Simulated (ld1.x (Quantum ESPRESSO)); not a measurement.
## Before and after: ultrasoft potential for curium

curium (Cm), ultrasoft, made with ld1.x (Quantum ESPRESSO) 7.5 (PBE, scalar-relativistic). Core [Xe] 4f14 5d10, reference 5f7 6s2 6p6 6d1 7s1.5 7p0.5. Waves: 6s (bound): rcut 1.70, rcutus 1.90 bohr; 7s (bound): rcut 1.70, rcutus 1.90 bohr; 6p (bound): rcut 2.20, rcutus 2.35 bohr; 7p (bound): rcut 2.20, rcutus 2.35 bohr; 6d (bound): rcut 3.00, rcutus 3.80 bohr; 6d channel at 0.3 Ry: rcut 3.00, rcutus 3.80 bohr; 5f (bound): rcut 1.00, rcutus 1.30 bohr; 5f channel at -0.1 Ry: rcut 1.00, rcutus 1.30 bohr. Local part: all-electron potential smoothed inside 3.10 bohr (lloc = -1). Core correction: none. Augmentation charge: PSQ, radius 1.00 bohr.

All-electron outer shells of the reference configuration (PBE, scalar-relativistic, ld1.x):

```csv
shell,level (eV),outermost node (bohr),outermost maximum (bohr)
5p,-248.30,0.38,0.65
5d,-121.85,0.40,0.73
6s,-56.87,0.72,1.23
6p,-26.76,0.82,1.49
5f,-7.60,0.40,0.91
7s,-5.03,1.60,3.23
6d,-2.62,0.98,2.22
7p,-1.48,2.05,4.70
```

Change: wave 6d channel at 0.3 Ry: rcut 3.00, rcutus 3.80 bohr becomes 6d channel at 1.28 Ry: rcut 3.00, rcutus 3.80 bohr.

Cutoffs: the cutoffs (Ry, on a coarse ladder) from which the occupation-weighted sum of valence levels, in a spherical-Bessel basis at the reference potential, stays within 10 and 1 mRy of its value at 400 Ry; they do not see the model core or the augmentation charge, which bear on the density cutoff. Errors are all-electron minus pseudo energies relative to the spin-unpolarised reference configuration.

**Question.** Predict the effect on cutoff, ghosts and configuration errors.

**Answer.** The potential gets neither clearly harder nor softer (110 Ry and 180 Ry → 110 Ry and 180 Ry); the number of tests that count goes from 7 to 6; of the 6 tests that both files solve, the error grows in 1 and shrinks in 1 by more than 15 % and 0.3 meV (median size 2.1 → 2.6 meV); the range in which the d phases agree widens (upper end 0.8 → 2.7); neither file shows a bound ghost at the reference potential, the only one tested.

```tsv
quantity	base	changed
cutoff, loose	110 Ry	110 Ry
cutoff, tight	180 Ry	180 Ry
bound ghosts	none	none
tests counted (converged, no solver errors)	7 of 7	6 of 7
error for 5f7 6s2 6p6 6d1 7s2 7p0, meV [ΔE -1.74 eV]	+1.9	+2.0
error for 5f7 6s2 6p6 6d1 7s1 7p0, meV [ΔE 5.40 eV]	-2.4	-1.1
error for 5f6 6s2 6p6 6d0 7s0 7p0, meV [ΔE 75.32 eV]	+214	+214
error for 5f7 6s2 6p6 6d1.5 7s1.5 7p0, meV [ΔE -0.47 eV]	-0.6	-0.4
error for 5f7 6s2 6p6 6d1 7s0 7p2, meV [ΔE 5.60 eV]	+0.2	+3.1
error for 5f7 6s2 6p6 6d0 7s0 7p0, meV [ΔE 36.97 eV]	-7.0	-7.0
s: phases at 4.12 bohr within 0.05 rad from the reference energy up to (Ry; the scan ends near 5)	1.5	1.5
p: phases at 4.12 bohr within 0.05 rad from the reference energy up to (Ry; the scan ends near 5)	2.7	2.7
d: phases at 4.12 bohr within 0.05 rad from the reference energy up to (Ry; the scan ends near 5)	0.8	2.7
f: phases at 4.12 bohr within 0.05 rad from the reference energy up to (Ry; the scan ends near 5)	2.9	2.9
lowest overlap eigenvalue by channel	s 0.32, p 0.16, d 0.37, f 1.00	s 0.32, p 0.16, d 0.82, f 1.00
```

Base: ld1.x printed “convergence not achieved” for 1 of the counted tests; its residual had stalled under 1e-8, short of the target of 1e-14. Changed file: Tests not counted: 5f7 6s2 6p6 6d1 7s0 7p0 (pseudo-atom not self-consistent, printed error +3.4 meV). ld1.x printed “convergence not achieved” for 1 of the counted tests; its residual had stalled under 1e-8, short of the target of 1e-14.

Cost: of two timed runs behind this, the shorter took 4.5 s of wall time and the longer 6.4 s, on one thread (processor not recorded).
